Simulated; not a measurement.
# Nudged elastic band run: AlBCl₂FH₃O

Input:

```yaml
crystal:
  periodic: [false, false, false]
  atoms:
    - { symbol: B, position_ang: [0.616549, -0.194013, 0.71228] }
    - { symbol: F, position_ang: [0.598915, 0.623079, 1.764406] }
    - { symbol: Cl, position_ang: [1.724283, 0.028051, -0.615567] }
    - { symbol: Cl, position_ang: [-2.013645, -1.348014, -2.088692] }
    - { symbol: O, position_ang: [-0.278347, -1.26534, 0.702217] }
    - { symbol: Al, position_ang: [-1.012865, -2.681766, -0.719024] }
    - { symbol: H, position_ang: [0.33917, -3.358166, -1.229686] }
    - { symbol: H, position_ang: [-1.9548, -3.339471, 0.404599] }
    - { symbol: H, position_ang: [-0.850562, -1.301061, 1.497567] }
basis:
  gaussian: { orbitals: def2-SVP }
hamiltonian:
  xc: revpbe
neb:
  order_check: false
  images: 5
  f_tol: 0.03
  max_iterations: 60
  final_atoms:
    - { symbol: B, position_ang: [-0.08536419, -0.11633772, -0.96435726] }
    - { symbol: F, position_ang: [0.16066567, -2.02141996, 2.07709207] }
    - { symbol: Cl, position_ang: [0.71240657, 1.45080647, -0.71699549] }
    - { symbol: Cl, position_ang: [-0.82814795, -0.47717026, -2.54442632] }
    - { symbol: O, position_ang: [-0.13295619, -1.02966386, 0.02903842] }
    - { symbol: Al, position_ang: [-0.76489114, -2.73928265, 0.46111012] }
    - { symbol: H, position_ang: [0.14295097, -3.90693027, -0.11670075] }
    - { symbol: H, position_ang: [-2.31912181, -2.76494945, 0.78558061] }
    - { symbol: H, position_ang: [0.28315607, -1.23175331, 1.4177586] }
  initial_path:
    images:
      - { positions_ang: [[0.616549, -0.194013, 0.71228], [0.598915, 0.623079, 1.764406], [1.724283, 0.028051, -0.615567], [-2.013645, -1.348014, -2.088692], [-0.278347, -1.26534, 0.702217], [-1.012865, -2.681766, -0.719024], [0.33917, -3.358166, -1.229686], [-1.9548, -3.339471, 0.404599], [-0.850562, -1.301061, 1.497567]] }
      - { positions_ang: [[0.36117118, -0.12131479, 0.46779192], [0.33942035, 0.43267305, 1.72570915], [1.63914784, 0.07770044, -0.71869119], [-1.92064684, -0.95193469, -1.71808524], [-0.15862379, -1.36741555, 0.65110005], [-0.86631462, -2.79984057, -0.55376547], [0.33182225, -3.67532866, -0.93972959], [-1.98206908, -3.24152498, 0.01525775], [-0.5752093, -1.18971525, 1.49851262]] }
      - { positions_ang: [[0.10579337, -0.04861657, 0.22330383], [0.07992571, 0.2422671, 1.68701229], [1.55401268, 0.12734987, -0.82181538], [-1.82764868, -0.55585539, -1.34747848], [-0.03890058, -1.4694911, 0.59998309], [-0.71976424, -2.91791514, -0.38850694], [0.32447449, -3.99249131, -0.64977317], [-2.00933815, -3.14357896, -0.37408349], [-0.2998566, -1.07836949, 1.49945824]] }
      - { positions_ang: [[-0.14958445, 0.02408164, -0.02118425], [-0.17956894, 0.05186114, 1.64831544], [1.46887753, 0.17699931, -0.92493957], [-1.73465052, -0.15977608, -0.97687171], [0.08082263, -1.57156665, 0.54886614], [-0.57321386, -3.03598971, -0.22324841], [0.31712674, -4.30965397, -0.35981676], [-2.03660723, -3.04563294, -0.76342474], [-0.0245039, -0.96702374, 1.50040386]] }
      - { positions_ang: [[-0.1281777, -0.02272481, -0.33557526], [-0.0661574, -0.63923256, 1.79124098], [1.21672054, 0.6016017, -0.85562487], [-1.432483, -0.26557414, -1.49938992], [0.00956302, -1.39093239, 0.37559023], [-0.63710628, -2.93708736, 0.0048711], [0.25906815, -4.17541273, -0.27877809], [-2.13077876, -2.95207178, -0.24708962], [0.07804942, -1.05526693, 1.47285544]] }
      - { positions_ang: [[-0.10677094, -0.06953126, -0.64996626], [0.04725413, -1.33032626, 1.93416652], [0.96456355, 1.02620408, -0.78631018], [-1.13031547, -0.3713722, -2.02190812], [-0.06169658, -1.21029813, 0.20231433], [-0.70099871, -2.838185, 0.23299061], [0.20100956, -4.0411715, -0.19773942], [-2.22495028, -2.85851061, 0.26924549], [0.18060275, -1.14351012, 1.44530702]] }
      - { positions_ang: [[-0.08536419, -0.11633772, -0.96435726], [0.16066567, -2.02141996, 2.07709207], [0.71240657, 1.45080647, -0.71699549], [-0.82814795, -0.47717026, -2.54442632], [-0.13295619, -1.02966386, 0.02903842], [-0.76489114, -2.73928265, 0.46111012], [0.14295097, -3.90693027, -0.11670075], [-2.31912181, -2.76494945, 0.78558061], [0.28315607, -1.23175331, 1.4177586]] }
```

Launched with:

```bash
$ dft run input.yaml --threads 4 --pin off --max-ram 5120MiB --backend cpu --events-out ev --progress --plain --runs-dir out
```

Output, in part (warnings, iteration lines, the closing report on the highest movable image, with atoms numbered from 0):

```
NEB end point (image 0): max|allowed force component| = 2.709e-2 eV/Å (the criterion of neb.relax_end_points is 1.000e-2)
NEB end point (image 6): max|allowed force component| = 1.094e-2 eV/Å (the criterion of neb.relax_end_points is 1.000e-2)
NEB iter   1: max|band force component| = 1.157e2 eV/Å  barrier→ = 22.5654 eV  barrier← = 21.8663 eV  Δτ_max = 0.2000 Å  (198 SCF iters)
NEB iter   2: max|band force component| = 4.965e1 eV/Å  barrier→ = 11.2703 eV  barrier← = 10.5713 eV  Δτ_max = 0.2000 Å  (169 SCF iters)
NEB iter   3: max|band force component| = 2.721e1 eV/Å  barrier→ = 5.6468 eV  barrier← = 4.9477 eV  Δτ_max = 0.2000 Å  (170 SCF iters)
NEB iter   4: max|band force component| = 1.050e1 eV/Å  barrier→ = 3.1436 eV  barrier← = 2.4446 eV  Δτ_max = 0.2000 Å  (164 SCF iters)
NEB iter   5: max|band force component| = 4.421e0 eV/Å  barrier→ = 2.0538 eV  barrier← = 1.3548 eV  Δτ_max = 0.1993 Å  (152 SCF iters)
NEB iter   6: max|band force component| = 1.928e0 eV/Å  barrier→ = 2.0459 eV  barrier← = 1.3469 eV  Δτ_max = 0.1993 Å  (164 SCF iters)
NEB iter   7: max|band force component| = 1.359e0 eV/Å  barrier→ = 1.9264 eV  barrier← = 1.2274 eV  Δτ_max = 0.2000 Å  (158 SCF iters)
NEB iter   8: max|band force component| = 1.699e0 eV/Å  barrier→ = 1.6330 eV  barrier← = 0.9340 eV  Δτ_max = 0.1020 Å  (152 SCF iters)
NEB iter   9: max|band force component| = 1.476e0 eV/Å  barrier→ = 1.6846 eV  barrier← = 0.9855 eV  Δτ_max = 0.0998 Å  (145 SCF iters)
NEB iter  10: max|band force component| = 7.409e-1 eV/Å  barrier→ = 1.8359 eV  barrier← = 1.1369 eV  Δτ_max = 0.1455 Å  (143 SCF iters)
NEB iter  11: max|band force component| = 5.094e-1 eV/Å  barrier→ = 1.8545 eV  barrier← = 1.1555 eV  Δτ_max = 0.2000 Å  (144 SCF iters)
NEB iter  12: max|band force component| = 7.743e-1 eV/Å  barrier→ = 1.4946 eV  barrier← = 0.7956 eV  Δτ_max = 0.1005 Å  (154 SCF iters)
NEB iter  13: max|band force component| = 4.895e-1 eV/Å  barrier→ = 1.4078 eV  barrier← = 0.7088 eV  CI = image 4  Δτ_max = 0.1007 Å  (140 SCF iters)
NEB iter  14: max|band force component| = 5.190e-1 eV/Å  barrier→ = 1.4558 eV  barrier← = 0.7568 eV  CI = image 4  Δτ_max = 0.0499 Å  (141 SCF iters)
NEB iter  15: max|band force component| = 3.880e-1 eV/Å  barrier→ = 1.4621 eV  barrier← = 0.7631 eV  CI = image 4  Δτ_max = 0.0989 Å  (146 SCF iters)
NEB iter  16: max|band force component| = 3.437e-1 eV/Å  barrier→ = 1.4785 eV  barrier← = 0.7795 eV  CI = image 4  Δτ_max = 0.0988 Å  (145 SCF iters)
NEB iter  17: max|band force component| = 3.429e-1 eV/Å  barrier→ = 1.4830 eV  barrier← = 0.7840 eV  CI = image 4  Δτ_max = 0.1988 Å  (145 SCF iters)
NEB iter  18: max|band force component| = 5.184e-1 eV/Å  barrier→ = 1.4611 eV  barrier← = 0.7621 eV  CI = image 4  Δτ_max = 0.2000 Å  (144 SCF iters)
NEB iter  19: max|band force component| = 7.698e-1 eV/Å  barrier→ = 1.3310 eV  barrier← = 0.6320 eV  CI = image 4  Δτ_max = 0.1000 Å  (145 SCF iters)
NEB iter  20: max|band force component| = 5.741e-1 eV/Å  barrier→ = 1.2907 eV  barrier← = 0.5917 eV  CI = image 4  Δτ_max = 0.1997 Å  (145 SCF iters)
NEB iter  21: max|band force component| = 1.761e0 eV/Å  barrier→ = 1.3707 eV  barrier← = 0.6717 eV  CI = image 3  Δτ_max = 0.1003 Å  (154 SCF iters)
NEB iter  22: max|band force component| = 1.326e0 eV/Å  barrier→ = 1.5241 eV  barrier← = 0.8251 eV  CI = image 3  Δτ_max = 0.2000 Å  (145 SCF iters)
NEB iter  23: max|band force component| = 1.372e0 eV/Å  barrier→ = 1.8058 eV  barrier← = 1.1067 eV  CI = image 3  Δτ_max = 0.1001 Å  (160 SCF iters)
NEB iter  24: max|band force component| = 9.224e-1 eV/Å  barrier→ = 1.7902 eV  barrier← = 1.0911 eV  CI = image 3  Δτ_max = 0.0998 Å  (144 SCF iters)
NEB iter  25: max|band force component| = 4.104e-1 eV/Å  barrier→ = 1.7320 eV  barrier← = 1.0330 eV  CI = image 3  Δτ_max = 0.0746 Å  (147 SCF iters)
NEB iter  26: max|band force component| = 3.690e-1 eV/Å  barrier→ = 1.7102 eV  barrier← = 1.0112 eV  CI = image 3  Δτ_max = 0.2000 Å  (146 SCF iters)
NEB iter  27: max|band force component| = 2.001e-1 eV/Å  barrier→ = 1.6926 eV  barrier← = 0.9936 eV  CI = image 3  Δτ_max = 0.1362 Å  (150 SCF iters)
NEB iter  28: max|band force component| = 1.504e-1 eV/Å  barrier→ = 1.6862 eV  barrier← = 0.9871 eV  CI = image 3  Δτ_max = 0.0744 Å  (147 SCF iters)
NEB iter  29: max|band force component| = 5.954e-2 eV/Å  barrier→ = 1.6852 eV  barrier← = 0.9862 eV  CI = image 3  Δτ_max = 0.1999 Å  (139 SCF iters)
NEB iter  30: max|band force component| = 7.940e-1 eV/Å  barrier→ = 1.6848 eV  barrier← = 0.9858 eV  CI = image 3  Δτ_max = 0.0995 Å  (144 SCF iters)
NEB iter  31: max|band force component| = 3.425e-1 eV/Å  barrier→ = 1.6847 eV  barrier← = 0.9856 eV  CI = image 3  Δτ_max = 0.2000 Å  (147 SCF iters)
NEB iter  32: max|band force component| = 1.000e0 eV/Å  barrier→ = 1.6846 eV  barrier← = 0.9855 eV  CI = image 3  Δτ_max = 0.0971 Å  (137 SCF iters)
NEB iter  33: max|band force component| = 7.866e-2 eV/Å  barrier→ = 1.6846 eV  barrier← = 0.9855 eV  CI = image 3  Δτ_max = 0.0488 Å  (120 SCF iters)
NEB iter  34: max|band force component| = 4.159e-2 eV/Å  barrier→ = 1.6845 eV  barrier← = 0.9855 eV  CI = image 3  Δτ_max = 0.0071 Å  (115 SCF iters)
NEB iter  35: max|band force component| = 1.708e-2 eV/Å  barrier→ = 1.6845 eV  barrier← = 0.9855 eV  CI = image 3  Δτ_max = 0.0000 Å  (250 SCF iters)
Total energy: -37113.63575307 eV, -1363.9009573993 hartree
Atom 0 at     0.169560    -0.453196    -0.056483 Å, force    -0.000757     0.001113     0.001170 eV/Å
Atom 1 at    -0.650697     0.207533     1.311843 Å, force     0.001102    -0.001398    -0.001577 eV/Å
Atom 2 at     1.498693     0.626916    -0.516407 Å, force    -0.000028    -0.000517    -0.000060 eV/Å
Atom 3 at    -1.180226    -0.719945    -1.408563 Å, force    -0.000562    -0.000094     0.000112 eV/Å
Atom 4 at     0.316796    -1.666793     0.653638 Å, force     0.001047    -0.000909     0.000394 eV/Å
Atom 5 at    -0.719724    -2.901322    -0.275031 Å, force     0.000265     0.000416    -0.000083 eV/Å
Atom 6 at     0.085734    -3.782877    -1.324704 Å, force     0.000048     0.000126    -0.000236 eV/Å
Atom 7 at    -2.028483    -3.326687     0.527828 Å, force    -0.000192    -0.000124    -0.000158 eV/Å
Atom 8 at    -0.322956    -0.820331     1.515979 Å, force    -0.000922     0.001387     0.000438 eV/Å
Dipole moment:    -0.123799    -0.115912     0.100121 e Å
```

The forces met the threshold. Neighbouring images differ by up to 1.5 eV, so the band resolves the path poorly. A vibrational analysis at the climbing image gives one clearly imaginary mode, 811i cm⁻¹: a first-order saddle point. The orbitals stay closed-shell, which can raise the energy where a bond breaks towards radicals; this wasn't checked here.

Final band (atoms are numbered from 1 in the order of the input):

| image | path coordinate (Å) | energy (eV) | B1–F2 (Å) | Cl4–Al6 (Å) | O5–H9 (Å) |
| --- | --- | --- | --- | --- | --- |
| 0 | 0.00 | 0.00 | 1.33 | 2.16 | 0.98 |
| 1 | 1.13 | 0.03 | 1.33 | 2.17 | 0.98 |
| 2 | 2.26 | 0.14 | 1.35 | 2.28 | 0.98 |
| 3 | 3.39 | 1.68 | 1.73 | 2.50 | 1.37 |
| 4 | 5.00 | 1.20 | 3.09 | 2.57 | 1.88 |
| 5 | 6.61 | 1.16 | 3.67 | 2.74 | 1.76 |
| 6 | 8.21 | 0.70 | 3.60 | 3.76 | 1.46 |

The run took 4.6 min on 4 threads of Arm Neoverse V1, on a shared host, peak memory 0.17 GiB.
